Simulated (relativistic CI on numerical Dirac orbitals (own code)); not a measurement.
**Line list: Electric-dipole lines, Rf³⁵⁺**

Computed by Dirac-Coulomb-Breit CI, KLI orbitals optimised for each configuration, model QED (radiative potential, 1s self-energy scaled to tabulated hydrogen-like ionisation energies), unscaled Slater integrals (own radial code, finite nucleus).

Configuration list (outside the closed core [Kr] 4d10 4f14): 5s2 5p6 5d, 5s2 5p6 5f, 5s2 5p5 5d2, 5s2 5p6 5g, 5s2 5p6 6s, 5s2 5p5 5d 5f, 5s 5p6 5d2, 5s2 5p6 6p, 5s2 5p5 5d 5g, 5s 5p6 5d 5f, 5s2 5p6 6d, 5s2 5p5 5d 6s, 5s 5p6 5d 5g, 5s2 5p6 6f, 5s2 5p5 5d 6p, 5s2 5p6 7s, 5s2 5p6 7p, 5s2 5p6 6g, 5s 5p6 5f 6s, 5p6 5d3, 5p5 5d4, 5p5 5d3 5f, 5p6 5d 5f2, 5p6 5f3, 5p5 5d2 5f2, 5p6 5f2 5g, 5p6 5f2 6s, 5p5 5d 5f3, 5s 5p6 5f2, 5s 5p5 5f3. Double excitations out of closed p, d and f shells are left out; levels of such configurations are missing from the list, as are those of other unlisted configurations, and high levels can miss mixing partners. These lack a partner that the ground configuration has and come out too high: 5s2 5p5 5d 5g, 5s2 5p5 5d 6s, 5s2 5p5 5d 6p, 5s2 5p6 6p, 5s2 5p6 6d.

| λ vac (nm) | Lower | Upper | A (s⁻¹) | log gf | S velocity/length |
| --- | --- | --- | --- | --- | --- |
| 3.1129 | 5s2 5p6 5d 2D_5/2 [2] | 5s2 5p5 5d 6s 2F°_7/2 [143] | 2.25e+12 | 0.42 | 0.89 |
| 3.9842 | 5s2 5p6 5d 2D_3/2 [1] | 5s2 5p5 5d2 2D°_3/2 [38] | 7.32e+12 | 0.84 | 0.79 |
| 4.0136 | 5s2 5p6 5d 2D_5/2 [2] | 5s2 5p5 5d2 2P°_3/2 [47] | 4.70e+12 | 0.66 | 0.87 |
| 4.0243 | 5s2 5p6 5d 2D_3/2 [1] | 5s2 5p5 5d2 2P°_1/2 [37] | 5.23e+12 | 0.40 | 0.90 |
| 4.0263 | 5s2 5p6 5d 2D_5/2 [2] | 5s2 5p5 5d2 2F°_7/2 [46] | 4.90e+12 | 0.98 | 0.80 |
| 4.0436 | 5s2 5p6 5d 2D_5/2 [2] | 5s2 5p5 5d2 2D°_5/2 [44] | 5.15e+12 | 0.88 | 0.78 |
| 4.2160 | 5s2 5p6 5d 2D_3/2 [1] | 5s2 5p5 5d2 4G°_5/2 [35] | 1.54e+12 | 0.39 | 0.80 |
| 4.7521 | 5s2 5p5 5d2 2H°_11/2 [13] | 5s 5p6 5d2 2G_9/2 [146] | 1.72e+12 | 0.76 | 1.04 |
| 4.7738 | 5s2 5p5 5d2 4G°_9/2 [9] | 5s 5p6 5d2 4F_7/2 [140] | 1.83e+12 | 0.70 | 1.00 |
| 5.7313 | 5s2 5p6 5d 2D_3/2 [1] | 5s2 5p6 5f 2F°_5/2 [32] | 9.75e+11 | 0.46 | 0.91 |
| 5.8181 | 5s2 5p5 5d2 4F°_5/2 [5] | 5s2 5p5 5d 5f 4G_7/2 [70] | 1.20e+12 | 0.69 | 0.89 |
| 5.8600 | 5s2 5p6 5d 2D_3/2 [1] | 5s2 5p6 5f 2F°_5/2 [30] | 1.87e+12 | 0.76 | 0.83 |
| 5.8705 | 5s2 5p5 5d2 2G°_7/2 [6] | 5s2 5p5 5d 5f 2H_9/2 [67] | 1.07e+12 | 0.74 | 0.94 |
| 5.9085 | 5s2 5p5 5d2 4D°_3/2 [3] | 5s2 5p5 5d 5f 4F_5/2 [58] | 1.29e+12 | 0.61 | 0.89 |
| 5.9284 | 5s2 5p5 5d2 4G°_9/2 [9] | 5s2 5p5 5d 5f 4H_11/2 [91] | 8.86e+11 | 0.75 | 0.92 |
| 5.9406 | 5s2 5p5 5d2 2G°_9/2 [19] | 5s2 5p5 5d 5f 4G_11/2 [109] | 1.60e+12 | 1.01 | 0.87 |
| 5.9414 | 5s2 5p5 5d2 2G°_7/2 [14] | 5s2 5p5 5d 5f 2H_9/2 [98] | 1.22e+12 | 0.81 | 0.90 |
| 5.9476 | 5s2 5p5 5d2 2H°_11/2 [13] | 5s2 5p5 5d 5f 4H_13/2 [97] | 1.67e+12 | 1.09 | 0.91 |
| 5.9560 | 5s2 5p5 5d2 2P°_3/2 [7] | 5s2 5p5 5d 5f 2D_5/2 [73] | 1.15e+12 | 0.56 | 0.95 |
| 6.2752 | 5s2 5p5 5d2 4F°_9/2 [26] | 5s2 5p5 5d 5f 2H_11/2 [119] | 1.68e+12 | 1.08 | 0.85 |
| 6.3087 | 5s2 5p5 5d2 4G°_11/2 [23] | 5s2 5p5 5d 5f 2I_13/2 [113] | 1.87e+12 | 1.19 | 0.90 |
| 6.4221 | 5s2 5p6 5d 2D_5/2 [2] | 5s2 5p6 5f 2F°_7/2 [33] | 1.67e+12 | 0.92 | 0.88 |
| 6.5188 | 5s2 5p6 5d 2D_5/2 [2] | 5s2 5p6 5f 2F°_5/2 [32] | 1.31e+12 | 0.70 | 0.73 |
| 6.5926 | 5s2 5p6 5f 2F°_5/2 [32] | 5s2 5p5 5d 5f 2G_7/2 [136] | 1.98e+12 | 1.01 | 0.86 |
| 6.6387 | 5s2 5p5 5d2 4G°_9/2 [9] | 5s2 5p5 5d 5f 2H_11/2 [64] | 5.68e+11 | 0.65 | 0.95 |
| 6.6596 | 5s2 5p6 5d 2D_5/2 [2] | 5s2 5p5 5d2 2P°_3/2 [31] | 1.43e+12 | 0.58 | 0.82 |
| 6.6787 | 5s2 5p6 5f 2F°_7/2 [33] | 5s2 5p5 5d 5f 2G_9/2 [137] | 2.93e+12 | 1.29 | 0.82 |
| 6.6858 | 5s2 5p6 5d 2D_5/2 [2] | 5s2 5p6 5f 2F°_5/2 [30] | 6.97e+11 | 0.45 | 0.64 |
| 6.7620 | 5s2 5p6 5d 2D_3/2 [1] | 5s2 5p5 5d2 2D°_3/2 [21] | 1.34e+12 | 0.56 | 0.69 |
| 6.9213 | 5s2 5p6 5d 2D_3/2 [1] | 5s2 5p5 5d2 2F°_5/2 [20] | 5.36e+11 | 0.36 | 0.55 |

Terms are leading LS components. Brackets give the number of a level in order of energy, since labels repeat. The list gives strong lines, with weight on those to low levels, among the lowest 400 of 7543 levels, so that lines to higher ones, which can be the strongest, are missing. Levels whose partners in the same complex of configurations lie outside the list can be far off, and so can their lines. Rates are taken at the computed energies, electric ones in the length gauge. A velocity-to-length ratio far from 1 marks an uncertain rate.

At this charge energies of transitions that change n are usually good to better than 1 %, and those within a shell (Δn = 0) to a few per cent.

LS names give the leading component of a level, which can be under half, so a name can repeat, a term be missing and a line seem to break the LS rules.

The calculation behind this took 13 s of wall time on one thread of Intel Xeon Platinum 8488C (Sapphire Rapids). The host was shared with other jobs, which can slow a run.
